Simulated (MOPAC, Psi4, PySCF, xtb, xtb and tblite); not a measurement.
Two geometries of 2-phenylbenzoxazole, C13H9NO, SMILES c1ccc(-c2nc3ccccc3o2)cc1, relaxed at GFN2-xTB with one dihedral held; other torsions can differ between them too.

Structure A

```
24

C     -4.3647     0.4804     0.0004
C     -3.5760     1.2355    -0.8522
C     -2.2090     1.0332    -0.8967
C     -1.6272     0.0574    -0.0936
C     -0.1761    -0.1096    -0.0957
N      0.5655    -0.3250    -1.1295
C      1.8556    -0.3365    -0.6535
C      3.0740    -0.5308    -1.2898
C      4.2095    -0.4723    -0.5074
C      4.1467    -0.2296     0.8651
C      2.9428    -0.0343     1.5168
C      1.8052    -0.0931     0.7347
O      0.5002     0.0566     1.0753
C     -2.4175    -0.6838     0.7790
C     -3.7844    -0.4781     0.8147
H     -5.4320     0.6419     0.0335
H     -4.0269     1.9904    -1.4790
H     -1.5843     1.6130    -1.5586
H      3.1173    -0.7175    -2.3501
H      5.1762    -0.6178    -0.9660
H      5.0633    -0.1934     1.4341
H      2.8881     0.1538     2.5770
H     -1.9587    -1.4251     1.4164
H     -4.3979    -1.0628     1.4841
```

Structure B

```
24

C      4.3635     0.3907    -0.0468
C      3.7482    -0.5438    -0.8650
C      2.3700    -0.6345    -0.9023
C      1.5977     0.2261    -0.1254
C      0.1510     0.0899    -0.1258
N     -0.5809    -0.2373    -1.1405
C     -1.8637    -0.3044    -0.6554
C     -3.0721    -0.5974    -1.2737
C     -4.2035    -0.5848    -0.4838
C     -4.1474    -0.2914     0.8792
C     -2.9543     0.0035     1.5131
C     -1.8206    -0.0075     0.7233
O     -0.5266     0.2360     1.0479
C      2.2185     1.1509     0.7109
C      3.5977     1.2360     0.7399
H      5.4410     0.4576    -0.0190
H      4.3468    -1.2089    -1.4694
H      1.8736    -1.3543    -1.5339
H     -3.1105    -0.8236    -2.3266
H     -5.1620    -0.8077    -0.9285
H     -5.0607    -0.2943     1.4546
H     -2.9050     0.2309     2.5658
H      1.6149     1.8028     1.3247
H      4.0779     1.9605     1.3809
```

### Question
Which is lower in energy at the level B3LYP-D3(BJ)/def2-SVP // GFN2-xTB (Psi4 1.11), and by how much?

### Answer
B is lower, by 2.76 kcal/mol (dihedral O13–C5–C4–C3: 120° in A, 140° in B).

E(B) − E(A) in kcal/mol at the other levels, on the same two geometries: GFN2-xTB (xtb and tblite) -1.89; B3LYP/def2-SVP // GFN2-xTB (Psi4) -2.70; PBE/def2-SVP // GFN2-xTB (Psi4) -2.84; PBE-D3(BJ)/def2-SVP // GFN2-xTB (Psi4) -2.88; PM6, restricted, heats of formation // GFN2-xTB (MOPAC) -0.64; PM3, restricted, heats of formation // GFN2-xTB (MOPAC) -0.38; GFN1-xTB // GFN2-xTB (xtb) -2.26; restricted B3LYP/6-31G*, spherical d, density fitting // GFN2-xTB (PySCF) -2.59; restricted Hartree-Fock/6-31G*, spherical d, density fitting // GFN2-xTB (PySCF) -2.21; restricted B3LYP/3-21G, density fitting // GFN2-xTB (PySCF) -3.64; restricted Hartree-Fock/3-21G, density fitting // GFN2-xTB (PySCF) -3.39.
